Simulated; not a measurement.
Reaction (ligand exchange at the Si–Se bond): `[SiH3]C[Se][SiH3]` + `ClB[SeH]` → `[SiH3][Se]BCl` + `[SiH3]C[SeH]`

Gas-phase electronic energies from the program, PBE0-D4/def2-TZVP geometries. CBS: MP2 limit from def2 TZ/QZ plus the TZ coupled-cluster correction, frozen cores. Functionals use def2-TZVPP. For Se outer-core shells are correlated without core-valence functions, which leaves a few kJ/mol of doubt a bond. Scalar relativity is left out up to krypton. One conformer a species, not always the lowest.

| level | ΔE (kcal/mol) |
| --- | --- |
| PBE0-D4 | 0.5 |
| SCS-MP2/def2-TZVPP | -0.2 |
| CCSD/def2-TZVPP | 0.0 |
| MP2/CBS(def2) | 0.0 |

Task: What does CCSD(T)/CBS give? (An estimate is asked.)

Result: Computed: +0.2 kcal/mol. The listed levels differ from it by 0.3, -0.4, -0.2, -0.2 kcal/mol.

Largest T1 diagnostic among the species: 0.012.

The D4 term adds +0.7 kcal/mol with B3LYP and +0.5 kcal/mol with PBE0; it sums over pairs of atoms, weighted by their polarisabilities, and B3LYP, whose exchange is more repulsive, gets the larger term.

B3LYP here is the variant with VWN-RPA as its local correlation; programs differ in this.

CCSD(T)/CBS has its own doubt, a few kJ/mol and more with outer-core shells, so smaller differences from it don't rank the levels.

Wall times of runs on species here (5 to 12 atoms): PBE0-D4/def2-TZVPP single point (4 runs), 2.6 to 4.4 s each on 2 to 4 threads; PBE0-D4/def2-TZVP vibrational analysis (2 runs), 90 s to 2.4 min each on 2 threads. They ran on various AMD EPYC and Arm Neoverse processors (where recorded). Some hosts were shared, and the program was a development build.
